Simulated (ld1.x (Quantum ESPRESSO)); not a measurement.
## francium PAW: all-electron and pseudo phase curves

francium (Fr), PAW, made with ld1.x (Quantum ESPRESSO) 7.5 (LDA (PZ), scalar-relativistic). Core [Xe] 4f14 5d10, reference 6s2 6p6 6d0 7s1 7p0. Waves: 6s (bound): rcut 2.50, rcutus 3.30 bohr; 7s (bound): rcut 2.50, rcutus 3.30 bohr; 6p (bound): rcut 3.35, rcutus 4.15 bohr; 7p (bound, empty): rcut 3.35, rcutus 4.15 bohr; 6d (bound, empty): rcut 3.55, rcutus 4.70 bohr; 6d channel at 0.9 Ry: rcut 3.55, rcutus 4.70 bohr. Local part: all-electron potential smoothed inside 3.80 bohr (lloc = -1). Core correction: Bessel-smoothed model core inside 2.05 bohr. Augmentation charge: PSQ, inside the norm-conserving radii.

The phase is arctan(r·u′/u) with u = r·R(r), unwrapped; energies in Ry, scanned from -4 to 5 Ry. A pole is an energy at which the radial function vanishes at the test radius. The pseudo phase is shifted by a multiple of π to meet the all-electron one at the reference energy, and phase errors are pseudo minus all-electron; the curves can meet again beyond the range given. Levels narrower than the energy grid can be missing from the lists of poles.

```
channel  radius (bohr)  reference energy (Ry)  poles, all-electron      poles, pseudo  unbroken range about the reference energy with phases within 0.05 rad  phase error 1 Ry above the reference energy (rad)
      s           5.09                  -0.17           0.34, 2.73   0.33, 1.78, 4.67                                                              below 0.8                                             -0.065
      p           5.09                  -0.05    -0.89, 0.95, 3.57  -0.89, 0.51, 2.67                                                              below 0.1                                             -2.095
      d           5.09                  -0.02     0.28, 2.05, 4.94   0.32, 0.52, 1.98                                                              below 0.4                                             -3.158
```

The ghost test of this file was not conclusive. Its overlap operator is not positive definite in a basis up to 400 Ry (lowest eigenvalue p -0.11, d -3.19), so the file is unfit for use: the generalised eigenproblem breaks down once the basis is large enough, and its test numbers describe a broken file.

Phases in the p channel:

| E (Ry) | all-electron | pseudo |
| --- | --- | --- |
| -4.00 | 1.470 | 1.469 |
| -3.76 | 1.466 | 1.466 |
| -3.52 | 1.463 | 1.462 |
| -3.28 | 1.458 | 1.458 |
| -3.04 | 1.454 | 1.453 |
| -2.80 | 1.448 | 1.447 |
| -2.56 | 1.442 | 1.441 |
| -2.32 | 1.435 | 1.433 |
| -2.08 | 1.426 | 1.424 |
| -1.84 | 1.415 | 1.413 |
| -1.60 | 1.401 | 1.398 |
| -1.36 | 1.381 | 1.377 |
| -1.12 | 1.343 | 1.337 |
| -0.88 | -1.626 | -1.628 |
| -0.64 | -1.808 | -1.813 |
| -0.40 | -1.893 | -1.899 |
| -0.16 | -2.069 | -2.071 |
| 0.08 | -2.778 | -2.808 |
| 0.32 | -4.200 | -4.374 |
| 0.56 | -4.545 | -4.787 |
| 0.80 | -4.666 | -5.400 |
| 1.04 | -4.737 | -7.257 |
| 1.28 | -4.798 | -7.603 |
| 1.52 | -4.869 | -7.709 |
| 1.76 | -4.997 | -7.763 |
| 2.00 | -5.437 | -7.797 |
| 2.24 | -7.122 | -7.822 |
| 2.48 | -7.589 | -7.841 |
| 2.72 | -7.714 | -7.857 |
| 2.96 | -7.774 | -7.871 |
| 3.20 | -7.812 | -7.884 |
| 3.44 | -7.840 | -7.897 |
| 3.68 | -7.865 | -7.909 |
| 3.92 | -7.888 | -7.922 |
| 4.16 | -7.913 | -7.937 |
| 4.40 | -7.945 | -7.953 |
| 4.64 | -7.993 | -7.973 |
| 4.88 | -8.085 | -7.997 |

The run behind this took 1.8 s (wall time) on one thread (processor not recorded).
